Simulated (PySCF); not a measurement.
Geometry:
```tsv
atom	x (Å)	y (Å)	z (Å)
Ru1	0.009	-0.007	0.003
H2	0.029	-0.005	1.669
H3	-0.012	-0.008	-1.664
C4	1.943	-0.020	-0.036
O5	3.080	-0.029	-0.064
C6	-1.926	0.004	0.009
O7	-3.064	0.008	0.007
C8	0.021	1.928	0.016
O9	0.030	3.065	0.028
C10	-0.002	-1.942	0.022
O11	-0.008	-3.079	0.039
```

Geometry: PBE0-D3(BJ)/def2-SVP; GIAO shifts from PySCF, gas phase, scalar relativity only through the core potential, averaged over equivalent atoms.

At PBE0/pcSseg-1 (def2-TZVP on Ru) (186 basis functions, 90 s wall time on 1 thread of an Intel Xeon, shared host):
```csv
atoms,δ (ppm)
H2/H3,-2.41
C4/C6/C8/C10,218.5
O5/O7/O9/O11,430.4
```

Scale: 1H (σ = 31.27 ppm) and 13C (σ = 184.41 ppm) vs TMS; 17O (σ = 334.56 ppm) against H2O (reference shieldings calculated alike).

Question: Estimate the result of repeating the calculation with wB97X-D/pcSseg-1 (def2-TZVP on Ru).

Answer: 
```tsv
atoms	δ at wB97X-D/pcSseg-1 (def2-TZVP on Ru)	change
H2/H3	-2.77	-0.36
C4/C6/C8/C10	220.4	+1.9
O5/O7/O9/O11	431.2	+0.8
```

Referencing at the same level of theory: 1H (σref 31.38) and 13C (σref 184.54) against TMS; 17O (σref 333.19) vs H2O.

The largest change is at C4/C6/C8/C10 (carbon bonded to O, Ru). Cost: 186 basis functions, 83 s wall time on 1 thread of an Intel Xeon, shared host.

Ru is described by an effective core potential, so it has no shielding of its own here; spin–orbit effects on the atoms bonded to it, which can be large, are absent, and the values of these neighbours are rough. Unscaled 17O shifts of doubly bonded oxygen tend to come out too high, by tens of ppm or more. Experimental scales use liquid or dissolved standards, which lie at an offset from isolated H2O (liquid H2O: subtract about 36 ppm).
